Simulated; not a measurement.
W I, 74 electrons, occupied as [Xe] 4f14 5d1.5 6s2 6p2.5 (fractional occupations, a model configuration).

All-electron calculation, scalar-relativistic Kohn-Sham, PBE, spin-unpolarised, spherical densities, point nucleus. Program: a radial shooting solver on a logarithmic mesh with Libxc functionals.

Energy parts (eV):
part                       energy
total                  -439246.51
kinetic                 484090.18
electron-nucleus      -1085426.99
Hartree                 170858.99
exchange-correlation     -8768.69

Orbitals (lengths in bohr, moments of r in powers of bohr; r(90%) holds 90 % of the orbital's charge):
orbital  occ.  eigenvalue (eV)      <r^2>  r(90%)   <1/r>
1s          2        -69508.68  0.0004628  0.0334   87.12
2s          2        -12005.74   0.007118   0.120   20.37
2p          6        -10499.75   0.005892   0.113   18.45
3s          2        -2773.054    0.04621   0.295   7.541
3p          6        -2327.155    0.04698   0.301   6.961
3d         10        -1814.707    0.03897   0.283   6.577
4s          2        -580.3870     0.2281   0.645   3.204
4p          6        -434.1641     0.2599   0.695   2.910
4d         10        -248.9302     0.3031   0.767   2.589
5s          2         -89.2585      1.260    1.52   1.261
5p          6         -52.8131      1.704    1.78   1.069
4f         14         -43.6663     0.4589    1.00   2.087
5d        1.5         -11.6632      3.752    2.76  0.7274
6s          2          -9.7244      8.934    4.09  0.4520
6p        2.5          -3.7206      16.29    5.63  0.3348

The highest occupied level is 6p at -3.721 eV. Summed over all electrons, <r^2> = 89.26 bohr^2, which gives a Langevin (diamagnetic) susceptibility term of -70.7 x 10^-6 cm^3/mol.

Timing: the calculation behind this needed 0.18 s on one thread (processor not recorded).
